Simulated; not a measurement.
Reactions of CH$_{3}$BFN, SMILES `FC1BN1`.

Gas-phase electronic energies from the program, PBE0-D4/def2-TZVP geometries. CBS: MP2 limit from def2 TZ/QZ plus the TZ coupled-cluster correction, frozen cores. This one scheme is used for every species, atoms too. DFT in def2-TZVPP. Open shells (•) are unrestricted, without spin–orbit coupling. Spin–orbit coupling would lower the free atoms: a little for B, C, F. One conformer a species, not always the lowest.

| reaction | PBE0-D4 (eV) | ωB97M-V (eV) | ωB97X-V (eV) |
| --- | --- | --- | --- |
| `FC1BN1` → `C=NBF` | -2.14 | -2.22 | -2.16 |
| `FC1BN1` → B• + C• + F• + 3 H• + N• | 28.05 | 27.95 | 27.88 |
| `FC1BN1` + NH₃ → `NC1BN1` + H–F | 0.02 | 0.07 | 0.09 |
| `FC1BN1` → `BC(=N)F` | 0.55 | 0.47 | 0.47 |
| `FC1BN1` + H₂ → `B1CN1` + H–F | -0.72 | -0.69 | -0.65 |
| `FC1BN1` → `FB1CN1` | -1.63 | -1.63 | -1.59 |

Task: Give the CCSD(T)/CBS values in the same order. (An estimate is asked.)

Result: Computed: -2.31, 27.54, -0.04, 0.41, -0.81, -1.68 eV.

Largest T1 diagnostic: 0.014, for `BC(=N)F`.

Wall times of runs on species here: PBE0-D4/def2-TZVP vibrational analysis (8 runs), 0.15 to 64 s each. They ran on 2 threads of various AMD EPYC, Arm Neoverse and Intel Xeon processors (where recorded). Some shared hosts; development build.
